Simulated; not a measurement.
Reactions of `[SiH3][AsH2]`.

Isolated molecules relaxed with PBE0-D4/def2-TZVP; ΔE leaves out vibrations. CCSD(T)/CBS is the MP2 limit (def2-TZVPP, def2-QZVPP) plus CCSD(T) − MP2 in def2-TZVPP, frozen cores. This one scheme is used for every species. Elements past krypton have def2 core potentials. For As, Ga, Sn outer-core shells are correlated without core-valence functions, which leaves a few kJ/mol of doubt a bond. Scalar relativity is left out up to krypton. Each species was taken in one conformer, which may not be the lowest.

**Question.** Order these by ΔE at CCSD(T)/CBS, lowest first. (Best estimate.)
A. `[SiH3][AsH2]` + `N[SiH3]` → `[SiH3]N[AsH2]` + SiH₄
B. `[SiH3][AsH2]` + BH₃ → `B[AsH2]` + SiH₄
C. `[SiH3][AsH2]` + `[OH][SnH3]` → `[SiH3][O][SnH3]` + `[AsH3]`
D. `[SiH3][AsH2]` + `[OH][Ga]([F])[F]` → `[F][Ga]([F])[O][SiH3]` + `[AsH3]`
E. `[SiH3][AsH2]` + NH₃ → `N[AsH2]` + SiH₄
F. `[SiH3][AsH2]` + `OC(F)(F)F` → `FC(F)(F)O[SiH3]` + `[AsH3]`
G. `[SiH3][AsH2]` + `OCS` → `OCS[SiH3]` + `[AsH3]`

**Answer.** C (-0.79 eV), D (-0.68 eV), F (-0.56 eV), G (-0.32 eV), B (-0.01 eV), A (+0.62 eV), E (+0.77 eV).

Largest T1 diagnostic: 0.015, for `[OH][Ga]([F])[F]`.

Wall times of runs on species here (4 to 10 atoms): PBE0-D4/def2-TZVPP single point (17 runs), 0.35 to 4.3 s each; PBE0-D4/def2-TZVP vibrational analysis (17 runs), 3.5 s to 3 min each. They ran on 2 to 4 threads of various AMD EPYC, Arm Neoverse and Intel Xeon processors (where recorded). Some hosts were shared, and the program was a development build.
